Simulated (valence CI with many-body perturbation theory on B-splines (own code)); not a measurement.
The numbers below are computed, except where a source is named.
**Energy levels of Th74+**

Level of theory: valence CI with perturbative core correlation (CI+MBPT): six valence electrons over a frozen Dirac-Fock core [Ne], radial functions for each j: 9 s, 9 p, 8 d, 6 f, 3 g, 1 h, with the one-electron correlation potential Σ1, the two-electron term Σ2, the three-electron term Σ3, Breit, model QED; selected CI, second order for the rest, scaled by the run's own slope (own B-spline code, finite nucleus).

No measured spectrum was set against this ion. As an estimate, large intervals hold to a few tenths of a per cent, small ones and those within an open d or f shell to about a per cent. Among the levels kept, up to 1200 cm⁻¹ of a level comes from second order outside the variational space, and about a tenth of that is noise between levels of different J, which matters for small intervals.

Levels 1 to 45 of 49, with energies above the lowest level, (3s^2 3p1/2^2 3p3/2^2) J=2. "Leading %" is the weight of the configuration and term that name the level; weights of strongly mixed levels are sums over their largest components and can fall short, and the name can then belong to a minority configuration. In the jj column 3d3/2^4 stands for four electrons in 3d with j = 3/2.

```
No.  Configuration  Term  J  E (eV)  Leading %      g                        Leading jj
  1         3s²3p⁴    ³P  2     0.0         67  1.318      3s^2 3p1/2^2 3p3/2^2 (100 %)
  2         3s²3p⁴    ¹S  0    25.6         65              3s^2 3p1/2^2 3p3/2^2 (99 %)
  3       3s²3p³3d   ³D°  2   303.1         32  1.038  3s^2 3p1/2^2 3p3/2 3d3/2 (100 %)
  4       3s²3p³3d   ³F°  3   314.7         27  1.062   3s^2 3p1/2^2 3p3/2 3d3/2 (99 %)
  5       3s²3p³3d   ³D°  1   314.8         35  1.073  3s^2 3p1/2^2 3p3/2 3d3/2 (100 %)
  6       3s²3p³3d   ³P°  0   315.0         64         3s^2 3p1/2^2 3p3/2 3d3/2 (100 %)
  7       3s²3p³3d   ³F°  4   506.4         51  1.236  3s^2 3p1/2^2 3p3/2 3d5/2 (100 %)
  8       3s²3p³3d   ³D°  2   517.4         34  1.210   3s^2 3p1/2^2 3p3/2 3d5/2 (99 %)
  9       3s²3p³3d   ³D°  3   539.9         46  1.207   3s^2 3p1/2^2 3p3/2 3d5/2 (99 %)
 10       3s²3p³3d   ³D°  1   555.2         32  1.060   3s^2 3p1/2^2 3p3/2 3d5/2 (99 %)
 11      3s²3p²3d²    ³F  2   619.5         41  0.760      3s^2 3p1/2^2 3d3/2^2 (100 %)
 12      3s²3p²3d²    ³P  0   652.3         59              3s^2 3p1/2^2 3d3/2^2 (99 %)
 13      3s²3p²3d²    ³F  3   829.9         33  1.064   3s^2 3p1/2^2 3d3/2 3d5/2 (99 %)
 14      3s²3p²3d²    ³P  2   843.9         23  1.156   3s^2 3p1/2^2 3d3/2 3d5/2 (99 %)
 15      3s²3p²3d²    ¹G  4   849.3         26  1.041   3s^2 3p1/2^2 3d3/2 3d5/2 (99 %)
 16      3s²3p²3d²    ³P  1   851.2         38  1.492   3s^2 3p1/2^2 3d3/2 3d5/2 (99 %)
 17         3s²3p⁴    ³P  1   913.6         99  1.483         3s^2 3p1/2 3p3/2^3 (99 %)
 18         3s²3p⁴    ¹D  2   925.1         67  1.140         3s^2 3p1/2 3p3/2^3 (99 %)
 19      3s²3p²3d²    ³F  4  1051.2         33  1.173       3s^2 3p1/2^2 3d5/2^2 (99 %)
 20      3s²3p²3d²    ³P  2  1063.8         22  1.192       3s^2 3p1/2^2 3d5/2^2 (99 %)
 21      3s²3p²3d²    ³P  0  1097.2         62              3s^2 3p1/2^2 3d5/2^2 (99 %)
 22          3s3p⁵   ³P°  2  1167.0         84  1.451         3s 3p1/2^2 3p3/2^3 (84 %)
 23          3s3p⁵   ¹P°  1  1187.9         28  1.177   3s^2 3p1/2 3p3/2^2 3d3/2 (55 %)
 24       3s²3p³3d   ³F°  2  1203.5         44  1.025   3s^2 3p1/2 3p3/2^2 3d3/2 (98 %)
 25       3s²3p³3d   ⁵D°  0  1205.6         55          3s^2 3p1/2 3p3/2^2 3d3/2 (99 %)
 26       3s²3p³3d   ³D°  1  1210.2         34  1.024   3s^2 3p1/2 3p3/2^2 3d3/2 (76 %)
 27       3s²3p³3d   ³G°  3  1213.3         37  1.050   3s^2 3p1/2 3p3/2^2 3d3/2 (99 %)
 28       3s²3p³3d   ³G°  4  1222.0         50  1.031  3s^2 3p1/2 3p3/2^2 3d3/2 (100 %)
 29       3s²3p³3d   ³F°  2  1240.9         68  0.787   3s^2 3p1/2 3p3/2^2 3d3/2 (98 %)
 30       3s²3p³3d   ³D°  3  1258.7         34  1.151   3s^2 3p1/2 3p3/2^2 3d3/2 (99 %)
 31       3s²3p³3d   ³D°  2  1270.6         31  1.239   3s^2 3p1/2 3p3/2^2 3d3/2 (88 %)
 32       3s²3p³3d   ³S°  1  1279.7         28  1.359   3s^2 3p1/2 3p3/2^2 3d3/2 (88 %)
 33       3s²3p³3d   ³D°  1  1296.1         32  0.977   3s^2 3p1/2 3p3/2^2 3d3/2 (78 %)
 34       3s²3p³3d   ⁵D°  4  1401.7         53  1.291  3s^2 3p1/2 3p3/2^2 3d5/2 (100 %)
 35       3s²3p³3d   ³D°  3  1401.9         53  1.306  3s^2 3p1/2 3p3/2^2 3d5/2 (100 %)
 36       3s²3p³3d   ³F°  4  1417.4         72  1.167  3s^2 3p1/2 3p3/2^2 3d5/2 (100 %)
 37       3s²3p³3d   ³G°  5  1420.8        100  1.179  3s^2 3p1/2 3p3/2^2 3d5/2 (100 %)
 38       3s²3p³3d   ³D°  1  1423.8         49  0.851   3s^2 3p1/2 3p3/2^2 3d5/2 (99 %)
 39       3s²3p³3d   ¹S°  0  1426.6         56          3s^2 3p1/2 3p3/2^2 3d5/2 (99 %)
 40       3s²3p³3d   ³D°  2  1445.6         44  1.273   3s^2 3p1/2 3p3/2^2 3d5/2 (99 %)
 41        3s3p⁴3d    ⁵D  2  1450.2         32  1.385   3s 3p1/2^2 3p3/2^2 3d3/2 (93 %)
 42       3s²3p³3d   ¹F°  3  1454.0         36  1.102  3s^2 3p1/2 3p3/2^2 3d5/2 (100 %)
 43        3s3p⁴3d    ⁵P  1  1455.2         36  1.696   3s 3p1/2^2 3p3/2^2 3d3/2 (93 %)
 44       3s²3p³3d   ³D°  2  1458.2         48  1.122   3s^2 3p1/2 3p3/2^2 3d5/2 (98 %)
 45       3s²3p³3d   ³S°  1  1461.0         40  1.336   3s^2 3p1/2 3p3/2^2 3d5/2 (98 %)
```

The ionisation energy to 3s²3p³ ²P°3/2 of the next ion comes out as 9540.6 eV (NIST: 9540 ± 90 eV (theoretical)). All 49 levels together are meant to be complete up to 1474.1 eV.

The run behind this took 7.2 min (wall time) on one thread of Intel Xeon at 2.3 GHz. The host was shared with other jobs.
